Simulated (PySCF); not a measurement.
Calculation: PySCF 2.14.0 with TPSSh-D3(BJ)/def2-TZVP // B3LYP-D3(BJ)/def2-TZVP.

```python
import json, numpy as np
from pyscf import gto, dft
from fastk import lowrank_exchange
atoms = """
O     -1.139926    -1.183158     0.481444
Al    -0.000008    -0.000059     0.073630
O     -0.493453     1.599502    -0.178047
O      1.633290    -0.416444    -0.082451
H     -2.073554    -0.993129     0.580543
H      0.116002     2.301167    -0.410045
H      1.957649    -1.307881     0.050716
"""
def scf(charge, spin, dm0=None):
    mol = gto.M(atom=atoms, basis='def2-tzvp', ecp={}, charge=charge, spin=spin, verbose=4, max_memory=5040)
    mf = dft.KS(mol, xc='tpssh').density_fit(auxbasis="def2-universal-jkfit")
    mf.disp = 'd3bj'
    mf.grids.level = 3
    mf.conv_tol = 1e-8
    mf.max_cycle = 60
    mf.kernel(dm0)
    if not mf.converged:
        mf = mf.newton().run(mf.mo_coeff, mf.mo_occ).undo_soscf()
    return mf
mf = scf(0, 0)
lowrank_exchange(mf)  # same exchange matrices as the stock routine, built faster for response steps
e, occ = np.ravel(mf.mo_energy), np.ravel(mf.mo_occ)
ev = 27.211386245988
occupied, empty = np.sort(e[occ > 0]) * ev, np.sort(e[occ == 0]) * ev
print("highest occupied levels (eV):", np.round(occupied[-6:], 3))
print("lowest empty levels (eV):", np.round(empty[:6], 3))
res = dict(converged=bool(mf.converged), energy=mf.e_tot, dispersion=float(mf.get_dispersion()) if mf.do_disp() else 0.0, nlc=bool(mf.do_nlc()), nao=mf.mol.nao, cycles=mf.cycles,
           occupied=occupied[-8:].tolist(), empty=empty[:8].tolist(), dipole=mf.dip_moment().tolist(), s2=float(mf.spin_square()[0]),
           mulliken=mf.mulliken_pop(verbose=3)[1].tolist(), meta_lowdin=mf.mulliken_meta(verbose=3)[1].tolist())
mf.grids = dft.gen_grid.Grids(mf.mol).set(level=2).build()  # coarser grid for the response steps
for singlet, n in ((True, 6), (False, 3)):
    td = mf.TDA(); td.singlet = singlet; td.nstates = n; td.conv_tol = 1e-4; td.kernel(); td.analyze(verbose=3)
    res["singlets" if singlet else "triplets"] = dict(e=(td.e * ev).tolist(), converged=np.ravel(td.converged).tolist(), f=td.oscillator_strength().tolist() if singlet else None)
dm = mf.make_rdm1()
res["vertical"] = []
for charge, spin in [(1, 1)]:
    ion = scf(charge, spin, np.array([dm / 2, dm / 2]) if dm.ndim == 2 else dm.sum(0))
    res["vertical"].append(dict(charge=charge, spin=spin, energy=ion.e_tot, converged=bool(ion.converged), s2=float(ion.spin_square()[0]), homo=float(np.ravel(ion.mo_energy)[np.ravel(ion.mo_occ) > 0].max() * ev)))
json.dump(res, open("result.json", "w"))
```

Output (fastk is a local helper that only speeds up exchange builds; the second block of atomic charges is the meta-Löwdin one):

```
nuclear repulsion = 161.99381618811
number of shells = 58
number of NR pGTOs = 225
number of NR cGTOs = 148
basis = def2-tzvp
ecp = {}

******** <class 'pyscf.df.df_jk.DFRKS'> ********
method = DFRKS
initial guess = minao
damping factor = 0
level_shift factor = 0
DIIS = <class 'pyscf.scf.diis.CDIIS'>
diis_start_cycle = 1
diis_space = 8
diis_damp = 0
SCF conv_tol = 1e-08
SCF conv_tol_grad = None
SCF max_cycles = 60
direct_scf = False
XC library pyscf.dft.libxc version 7.1.2
    S. Lehtola, C. Steigemann, M. J. T. Oliveira, and M. A. L. Marques,  SoftwareX 7, 1–5 (2018)
XC functionals = tpssh
    V. N. Staroverov, G. E. Scuseria, J. Tao, and J. P. Perdew,  J. Chem. Phys. 119, 12129 (2003)
radial grids:
    Treutler-Ahlrichs [JCP 102, 346 (1995); DOI:10.1063/1.469408] (M4) radial grids

becke partition: Becke, JCP 88, 2547 (1988); DOI:10.1063/1.454033
grids dens level: 3
symmetrized grids: False
small_rho_cutoff = 0
Initial guess from minao.
tot grids = 90856
******** <class 'pyscf.df.df.DF'> ********
auxbasis = def2-universal-jkfit
Calc dispersion correction with DFTD3.
Parameters: xc=tpssh, version=d3bj, atm=False
init E= -470.319818403995
  HOMO = -0.447891221567441  LUMO = -0.102032348320293  gap/eV = 9.41130
cycle= 1 E= -469.84666691936  delta_E= 0.473  |g|= 1.42  |ddm|= 2.22
  HOMO = -0.10401474403891  LUMO = 0.0242113551157743  gap/eV = 3.48921
cycle= 2 E= -468.945066855503  delta_E= 0.902  |g|= 2.57  |ddm|= 1.95
  HOMO = -0.306826750451887  LUMO = -0.0298191726562465  gap/eV = 7.53776
cycle= 3 E= -470.197575678684  delta_E= -1.25  |g|= 0.111  |ddm|= 1.39
  HOMO = -0.29737926202645  LUMO = -0.0292014204778965  gap/eV = 7.29749
cycle= 4 E= -470.200168835812  delta_E= -0.00259  |g|= 0.0319  |ddm|= 0.0989
  HOMO = -0.294976080120787  LUMO = -0.0266929079024791  gap/eV = 7.30036
cycle= 5 E= -470.200383801245  delta_E= -0.000215  |g|= 0.00592  |ddm|= 0.0346
  HOMO = -0.295737234305161  LUMO = -0.0271936797748253  gap/eV = 7.30744
cycle= 6 E= -470.200388993101  delta_E= -5.19e-06  |g|= 0.00148  |ddm|= 0.00363
  HOMO = -0.295784176702608  LUMO = -0.0271914637080641  gap/eV = 7.30878
cycle= 7 E= -470.200389257428  delta_E= -2.64e-07  |g|= 0.000103  |ddm|= 0.000931
  HOMO = -0.295782583003417  LUMO = -0.0271863010147158  gap/eV = 7.30888
cycle= 8 E= -470.200389257522  delta_E= -9.36e-11  |g|= 9.76e-05  |ddm|= 9.69e-05
  HOMO = -0.295772458675475  LUMO = -0.0271876985466051  gap/eV = 7.30856
Extra cycle  E= -470.200389253105  delta_E= 4.42e-09  |g|= 0.000187  |ddm|= 0.000126
converged SCF energy = -470.200389253105
highest occupied levels (eV): [-8.798 -8.753 -8.718 -8.718 -8.049 -8.048]
lowest empty levels (eV): [-0.74   0.796  1.292  1.292  2.411  3.575]
Calc dispersion correction with DFTD3.
Parameters: xc=tpssh, version=d3bj, atm=False
Dipole moment(X, Y, Z, Debye):  0.00041,  0.00022,  0.00028
 ** Mulliken atomic charges  **
charge of    0O =     -0.55687
charge of    1Al =      0.70609
charge of    2O =     -0.55682
charge of    3O =     -0.55687
charge of    4H =      0.32150
charge of    5H =      0.32146
charge of    6H =      0.32150
 ** Mulliken atomic charges  **
charge of    0O =     -0.78796
charge of    1Al =      1.30436
charge of    2O =     -0.78788
charge of    3O =     -0.78797
charge of    4H =      0.35315
charge of    5H =      0.35312
charge of    6H =      0.35317
tot grids = 61632

******** <class 'pyscf.tdscf.rks.TDA'> for <class 'pyscf.df.df_jk.DFRKS'> ********
nstates = 6 singlet
deg_eia_thresh = 1.000e-03
wfnsym = None
conv_tol = 0.0001
eigh lindep = 1e-12
eigh level_shift = 0
eigh max_cycle = 100

Excitation energies (eV)
[6.68688252 6.68766963 7.50534853 7.52616046 7.52678925 7.56082705]

** Singlet excitation energies and oscillator strengths **
Excited State   1:      6.68688 eV    185.41 nm  f=0.0000
Excited State   2:      6.68767 eV    185.39 nm  f=0.0000
Excited State   3:      7.50535 eV    165.19 nm  f=0.0000
Excited State   4:      7.52616 eV    164.74 nm  f=0.0662
Excited State   5:      7.52679 eV    164.72 nm  f=0.0662
Excited State   6:      7.56083 eV    163.98 nm  f=0.1799

******** <class 'pyscf.tdscf.rks.TDA'> for <class 'pyscf.df.df_jk.DFRKS'> ********
nstates = 3 triplet
deg_eia_thresh = 1.000e-03
wfnsym = None
conv_tol = 0.0001
eigh lindep = 1e-12
eigh level_shift = 0
eigh max_cycle = 100

Excitation energies (eV)
[6.42889471 6.42961956 7.10492547]

** Triplet excitation energies and oscillator strengths **
Excited State   1:      6.42889 eV    192.85 nm  f=0.0000
Excited State   2:      6.42962 eV    192.83 nm  f=0.0000
Excited State   3:      7.10493 eV    174.50 nm  f=0.0000

nuclear repulsion = 161.99381618811
number of shells = 58
number of NR pGTOs = 225
number of NR cGTOs = 148
basis = def2-tzvp
ecp = {}

******** <class 'pyscf.df.df_jk.DFUKS'> ********
method = DFUKS
initial guess = minao
damping factor = 0
level_shift factor = 0
DIIS = <class 'pyscf.scf.diis.CDIIS'>
diis_start_cycle = 1
diis_space = 8
diis_damp = 0
SCF conv_tol = 1e-08
SCF conv_tol_grad = None
SCF max_cycles = 60
direct_scf = False
number electrons alpha = 20  beta = 19
XC library pyscf.dft.libxc version 7.1.2
    S. Lehtola, C. Steigemann, M. J. T. Oliveira, and M. A. L. Marques,  SoftwareX 7, 1–5 (2018)
XC functionals = tpssh
    V. N. Staroverov, G. E. Scuseria, J. Tao, and J. P. Perdew,  J. Chem. Phys. 119, 12129 (2003)
radial grids:
    Treutler-Ahlrichs [JCP 102, 346 (1995); DOI:10.1063/1.469408] (M4) radial grids

becke partition: Becke, JCP 88, 2547 (1988); DOI:10.1063/1.454033
grids dens level: 3
symmetrized grids: False
small_rho_cutoff = 0
tot grids = 90856
******** <class 'pyscf.df.df.DF'> ********
auxbasis = def2-universal-jkfit
Calc dispersion correction with DFTD3.
Parameters: xc=tpssh, version=d3bj, atm=False
init E= -470.200389253105
  alpha nocc = 20  HOMO = -0.29576717234783  LUMO = -0.0271869524612143

WARN: beta  nocc = 19  HOMO -0.295803694523458 >= LUMO -0.295767172347831

WARN: HOMO -0.29576717234783 >= LUMO -0.295767172347831

cycle= 1 E= -469.729178948459  delta_E= 0.471  |g|= 0.362  |ddm|= 0.458
  alpha nocc = 20  HOMO = -0.487536198128959  LUMO = -0.282063230183319
  beta  nocc = 19  HOMO = -0.506461616246025  LUMO = -0.486808438876156

WARN: HOMO -0.487536198128959 >= LUMO -0.486808438876156

cycle= 2 E= -469.2771456061  delta_E= 0.452  |g|=  1.1  |ddm|= 0.824
  alpha nocc = 20  HOMO = -0.608944168458104  LUMO = -0.260268351488662
  beta  nocc = 19  HOMO = -0.561491465892696  LUMO = -0.545330771736147
  HOMO = -0.561491465893  LUMO = -0.545330771736  gap/eV = 0.43975
cycle= 3 E= -469.742921731304  delta_E= -0.466  |g|= 0.351  |ddm|= 0.737
  alpha nocc = 20  HOMO = -0.546636173207841  LUMO = -0.249600765550042
  beta  nocc = 19  HOMO = -0.528100456693526  LUMO = -0.510412603740793
  HOMO = -0.528100456694  LUMO = -0.510412603741  gap/eV = 0.48131
cycle= 4 E= -469.664577422086  delta_E= 0.0783  |g|= 0.487  |ddm|= 0.661
  alpha nocc = 20  HOMO = -0.578747041453364  LUMO = -0.24533930999651
  beta  nocc = 19  HOMO = -0.520608414330922  LUMO = -0.516713754612723
  HOMO = -0.520608414331  LUMO = -0.516713754613  gap/eV = 0.10598
cycle= 5 E= -469.775156914603  delta_E= -0.111  |g|= 0.207  |ddm|= 0.425
  alpha nocc = 20  HOMO = -0.569047124827616  LUMO = -0.244727235315139
  beta  nocc = 19  HOMO = -0.517392126301253  LUMO = -0.512484529862305
  HOMO = -0.517392126301  LUMO = -0.512484529862  gap/eV = 0.13354
cycle= 6 E= -469.751839615883  delta_E= 0.0233  |g|= 0.296  |ddm|= 0.64
  alpha nocc = 20  HOMO = -0.58121747979273  LUMO = -0.242263760848246
  beta  nocc = 19  HOMO = -0.516100709346828  LUMO = -0.511348012686083
  HOMO = -0.516100709347  LUMO = -0.511348012686  gap/eV = 0.12933
cycle= 7 E= -469.770066161172  delta_E= -0.0182  |g|= 0.214  |ddm|= 0.587
  alpha nocc = 20  HOMO = -0.580740046345568  LUMO = -0.241848097477586
  beta  nocc = 19  HOMO = -0.513857730511608  LUMO = -0.51122048180173
  HOMO = -0.513857730512  LUMO = -0.511220481802  gap/eV = 0.07176
cycle= 8 E= -469.773485673696  delta_E= -0.00342  |g|=  0.2  |ddm|= 0.0473
  alpha nocc = 20  HOMO = -0.580162677229856  LUMO = -0.241417100792027
  beta  nocc = 19  HOMO = -0.512817847593821  LUMO = -0.51112399086766
  HOMO = -0.512817847594  LUMO = -0.511123990868  gap/eV = 0.04609
cycle= 9 E= -469.773168663912  delta_E= 0.000317  |g|= 0.202  |ddm|= 0.0189
  alpha nocc = 20  HOMO = -0.575127287892991  LUMO = -0.241380721882201
  beta  nocc = 19  HOMO = -0.51254982940709  LUMO = -0.511219820232055
  HOMO = -0.512549829407  LUMO = -0.511219820232  gap/eV = 0.03619
cycle= 10 E= -469.780907031201  delta_E= -0.00774  |g|= 0.173  |ddm|= 0.364
  alpha nocc = 20  HOMO = -0.56996717446098  LUMO = -0.243470818241043
  beta  nocc = 19  HOMO = -0.512753916026816  LUMO = -0.510456704776149
  HOMO = -0.512753916027  LUMO = -0.510456704776  gap/eV = 0.06251
cycle= 11 E= -469.798185663491  delta_E= -0.0173  |g|= 0.0267  |ddm|= 0.17
  alpha nocc = 20  HOMO = -0.568074563437525  LUMO = -0.242497924019773
  beta  nocc = 19  HOMO = -0.515866254927658  LUMO = -0.507336175684134
  HOMO = -0.515866254928  LUMO = -0.507336175684  gap/eV = 0.23212
cycle= 12 E= -469.7965330181  delta_E= 0.00165  |g|= 0.0618  |ddm|= 0.0335
  alpha nocc = 20  HOMO = -0.567894918323174  LUMO = -0.242368900128703
  beta  nocc = 19  HOMO = -0.515816718424058  LUMO = -0.507109065654116
  HOMO = -0.515816718424  LUMO = -0.507109065654  gap/eV = 0.23695
cycle= 13 E= -469.796287764525  delta_E= 0.000245  |g|= 0.0653  |ddm|= 0.00399
  alpha nocc = 20  HOMO = -0.566796095126805  LUMO = -0.242114512337494
  beta  nocc = 19  HOMO = -0.515922980719749  LUMO = -0.506633651696494
  HOMO = -0.51592298072  LUMO = -0.506633651696  gap/eV = 0.25278
cycle= 14 E= -469.794664574729  delta_E= 0.00162  |g|= 0.0853  |ddm|= 0.0182
  alpha nocc = 20  HOMO = -0.569001130248428  LUMO = -0.242260138297446
  beta  nocc = 19  HOMO = -0.516993537574266  LUMO = -0.506461626300995
  HOMO = -0.516993537574  LUMO = -0.506461626301  gap/eV = 0.28659
cycle= 15 E= -469.797932441138  delta_E= -0.00327  |g|= 0.0346  |ddm|= 0.0463
  alpha nocc = 20  HOMO = -0.570451272227614  LUMO = -0.242355740020415
  beta  nocc = 19  HOMO = -0.517829189379202  LUMO = -0.506927800280273
  HOMO = -0.517829189379  LUMO = -0.50692780028  gap/eV = 0.29664
cycle= 16 E= -469.798471619298  delta_E= -0.000539  |g|= 0.013  |ddm|= 0.0175
  alpha nocc = 20  HOMO = -0.570608896956666  LUMO = -0.242272052244637
  beta  nocc = 19  HOMO = -0.517921369434377  LUMO = -0.506866361614691
  HOMO = -0.517921369434  LUMO = -0.506866361615  gap/eV = 0.30082
cycle= 17 E= -469.798553487908  delta_E= -8.19e-05  |g|= 0.00412  |ddm|= 0.00785
  alpha nocc = 20  HOMO = -0.57074428342494  LUMO = -0.242283579770756
  beta  nocc = 19  HOMO = -0.517976050708977  LUMO = -0.506846608102034
  HOMO = -0.517976050709  LUMO = -0.506846608102  gap/eV = 0.30285
cycle= 18 E= -469.798561729767  delta_E= -8.24e-06  |g|= 0.00142  |ddm|= 0.00508
  alpha nocc = 20  HOMO = -0.570745852948823  LUMO = -0.242289004804256
  beta  nocc = 19  HOMO = -0.517959438780949  LUMO = -0.506851954022876
  HOMO = -0.517959438781  LUMO = -0.506851954023  gap/eV = 0.30225
cycle= 19 E= -469.798562670027  delta_E= -9.4e-07  |g|= 0.000513  |ddm|= 0.000802
  alpha nocc = 20  HOMO = -0.5707491766557  LUMO = -0.24228961597229
  beta  nocc = 19  HOMO = -0.517958540385198  LUMO = -0.506850440873027
  HOMO = -0.517958540385  LUMO = -0.506850440873  gap/eV = 0.30227
cycle= 20 E= -469.798562809512  delta_E= -1.39e-07  |g|= 5.74e-05  |ddm|= 0.000405
  alpha nocc = 20  HOMO = -0.570751672642041  LUMO = -0.242289441165589
  beta  nocc = 19  HOMO = -0.517960904107536  LUMO = -0.506849880020993
  HOMO = -0.517960904108  LUMO = -0.506849880021  gap/eV = 0.30235
cycle= 21 E= -469.798562810983  delta_E= -1.47e-09  |g|= 2.8e-05  |ddm|= 7.61e-05
  alpha nocc = 20  HOMO = -0.570743893641213  LUMO = -0.242289975502132
  beta  nocc = 19  HOMO = -0.517955521195199  LUMO = -0.506851726263579
  HOMO = -0.517955521195  LUMO = -0.506851726264  gap/eV = 0.30215
Extra cycle  E= -469.798562726825  delta_E= 8.42e-08  |g|= 0.000398  |ddm|= 0.000382
converged SCF energy = -469.798562726825  <S^2> = 0.75770961  2S+1 = 2.0076948
```

Cost: roughly 2.8 core-minutes.
